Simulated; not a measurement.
Method: non-relativistic Kohn-Sham, LDA (Slater exchange, Perdew-Wang correlation), spin-polarised, spherical densities, point nucleus; open shells are filled with parallel spins first (spin-orbit coupling, left out, can overturn this in heavy ions); computed with a radial shooting solver on a logarithmic mesh with Libxc functionals. Response by self-consistent Sternheimer equations with the Hartree and adiabatic LDA kernel. For heavy and open-shell atoms this level of theory can miss by tens of per cent. Estimate the static dipole polarisabilities of Ra ([Rn] 7s2) and Te ([Kr] 4d10 5s2 5p4) and the C6 coefficients of the three pairs.

Answer. alpha = 316.6 and 40.81 bohr^3; C6 = 6804 (Ra-Ra), 1466 (Ra-Te), 451.9 (Te-Te) hartree bohr^6.

Of two timed runs behind this, the shorter took 2.6 s of wall time and the longer 4.1 s, on one thread (processor not recorded).
